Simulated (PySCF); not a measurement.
Structure with atom numbers: `[CH3:1][C:2](=[O:3])[O:4][SiH2:5][NH:6][SiH3:7]`. Hydrogens are named by the atom that carries them.

[PySCF 2.14: PBE0-D3(BJ)/def2-SVP geometry; shielding tensors at KT3/pcSseg-1 (GIAO); one averaged value for each set of equivalent atoms; a single conformation; isolated molecule; relativity neglected]

δ = σ(ref) − σ, references computed at the same level: ¹³C (σ = 182.31 ppm) and ¹H (σ = 31.32 ppm) and ²⁹Si (σ = 365.51 ppm) vs TMS; H2O for ¹⁷O (σ = 329.03 ppm); ¹⁵N (σ = 262.01 ppm) vs NH3.

```
 atoms  nucleus  count  δ (ppm)
   Si7     ²⁹Si      1        ?
    N6      ¹⁵N      1     21.8
   Si5     ²⁹Si      1        ?
H(Si7)       ¹H      3     4.64
 H(C1)       ¹H      3     1.95
    C2      ¹³C      1    163.9
    C1      ¹³C      1     21.4
H(Si5)       ¹H      2     5.00
    O3      ¹⁷O      1        ?
    O4      ¹⁷O      1    233.9
 H(N6)       ¹H      1     0.26
```

**Question.** Complete the table.

**Answer.** 
- O3: 445.3 ppm, carbonyl oxygen
- Si5: -27.1 ppm, silicon bonded to N, O, 2 H
- Si7: -50.3 ppm, silicon bonded to N, 3 H

The OH or NH signal is concentration- and solvent-dependent in practice; the value given is the gas-phase one. Shifts are as computed, not scaled to solution data. Of 1309 compounds with measured shifts, 239 miss one by over three times the rms of a fit or turn the order of signals round; such compounds aren't used in these exercises. Unscaled 17O shifts of doubly bonded oxygen tend to come out too high, by tens of ppm or more. Experimental scales use liquid or dissolved standards, which lie at an offset from isolated NH3 (liquid NH3: subtract about 20 ppm) and H2O (liquid H2O: subtract about 36 ppm).

The KT3/pcSseg-1 NMR shielding run behind this (16 atoms in its input) needed 63 s (wall time) on one thread of Intel Xeon at 2.5 GHz, with a peak memory of 0.74 GiB. The host was shared with other jobs, which can slow a run.
